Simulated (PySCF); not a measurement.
## Which basis set comes closest?

Molecule: `Nc1cccnc1`, C5H6N2.

Geometry:
```
atom   x (Å)   y (Å)   z (Å)
  N1   2.206  -0.289   0.016
  C2   0.854  -0.035  -0.005
  C3  -0.097  -1.039   0.232
  C4  -1.448  -0.724   0.148
  C5  -1.824   0.581  -0.168
  N6  -0.931   1.542  -0.393
  C7   0.356   1.247  -0.314
  H8   2.818   0.510   0.115
  H9   2.514  -1.104   0.529
 H10   0.226  -2.055   0.475
 H11  -2.206  -1.490   0.329
 H12  -2.881   0.857  -0.240
 H13   1.066   2.064  -0.506
```

Geometry PBE0-D3(BJ)/def2-SVP throughout; GIAO in PySCF 2.14, gas phase, one conformer, non-relativistic; equivalent atoms averaged; functional PBE0.

Reference values (estimated from measurements, as parent shift plus tabulated substituent increments; solution, not stated per compound (mostly CDCl3 or CCl4); Pretsch, Buehlmann, Badertscher, Structure Determination of Organic Compounds, 4th ed. (2009)): δ(C7) = 137.9 ppm, δ(C2) = 145.1 ppm, δ(C3) = 121.5 ppm, δ(C4) = 124.5 ppm, δ(C5) = 139.0 ppm, δ(H13) = 8.08 ppm, δ(H10) = 6.97 ppm, δ(H11) = 7.05 ppm. Computed shifts are taken against TMS, calculated as an isolated molecule at each level.

Problem. How do the basis sets STO-3G, pcSseg-0, 6-31G, 6-31G*, cc-pVDZ, def2-SVP, pcSseg-1, aug-cc-pVDZ, 6-311+G(2d,p), def2-TZVP, cc-pVTZ, IGLO-III perform against the reference? Times are CPU seconds on shared hosts with different chips, so compare them loosely.

Solution. 
| basis set | functions | C7 | C2 | C3 | C4 | C5 | H13 | H10 | H11 | mean abs. error C | mean abs. error H | core-s |
| --- | --- | --- | --- | --- | --- | --- | --- | --- | --- | --- | --- | --- |
| STO-3G | 41 | 109.0 | 113.0 | 100.9 | 106.8 | 114.1 | 7.63 | 6.14 | 6.86 | 24.8 | 0.49 | 3.3 |
| pcSseg-0 | 75 | 146.2 | 149.5 | 125.8 | 133.3 | 150.4 | 8.42 | 6.49 | 7.02 | 7.4 | 0.28 | 7.2 |
| 6-31G | 75 | 129.9 | 134.6 | 113.4 | 120.2 | 133.7 | 8.20 | 6.55 | 7.11 | 7.2 | 0.20 | 6.7 |
| 6-31G* | 110 | 128.5 | 133.3 | 111.7 | 117.9 | 132.1 | 7.85 | 6.37 | 6.80 | 8.9 | 0.36 | 11 |
| cc-pVDZ | 128 | 132.9 | 140.5 | 116.1 | 123.5 | 136.7 | 7.97 | 6.49 | 6.83 | 3.7 | 0.27 | 13 |
| def2-SVP | 128 | 132.0 | 138.6 | 114.9 | 121.6 | 135.5 | 7.80 | 6.44 | 6.77 | 5.1 | 0.36 | 11 |
| pcSseg-1 | 149 | 139.6 | 146.2 | 122.0 | 128.6 | 143.7 | 8.11 | 6.73 | 6.96 | 2.4 | 0.12 | 12 |
| aug-cc-pVDZ | 215 | 134.7 | 140.3 | 116.2 | 122.4 | 138.1 | 8.30 | 6.89 | 7.19 | 3.3 | 0.15 | 28 |
| 6-311+G(2d,p) | 225 | 138.9 | 145.3 | 120.9 | 126.5 | 142.2 | 8.25 | 6.84 | 7.10 | 1.4 | 0.12 | 26 |
| def2-TZVP | 253 | 139.8 | 147.5 | 122.0 | 128.0 | 143.2 | 8.21 | 6.80 | 7.10 | 2.5 | 0.12 | 36 |
| cc-pVTZ | 294 | 138.8 | 146.2 | 120.9 | 127.4 | 142.3 | 8.16 | 6.78 | 7.09 | 1.8 | 0.10 | 43 |
| IGLO-III | 305 | 143.5 | 150.5 | 125.1 | 131.3 | 146.9 | 8.24 | 6.84 | 7.09 | 5.9 | 0.11 | 45 |

For $^{13}$C the closest is 6-311+G(2d,p) (1.4 ppm) and the furthest STO-3G (24.8 ppm).

For $^{1}$H the closest is cc-pVTZ (0.10 ppm, with IGLO-III, 6-311+G(2d,p), def2-TZVP, pcSseg-1 practically level) and the furthest STO-3G (0.49 ppm). Where a smaller basis beats a larger one, errors probably cancel. One molecule is a small sample, and vibrational and solvent effects are absent from the calculation.

A small basis that lands close on one nucleus may do so by chance; judge by the trend and by all nuclei.
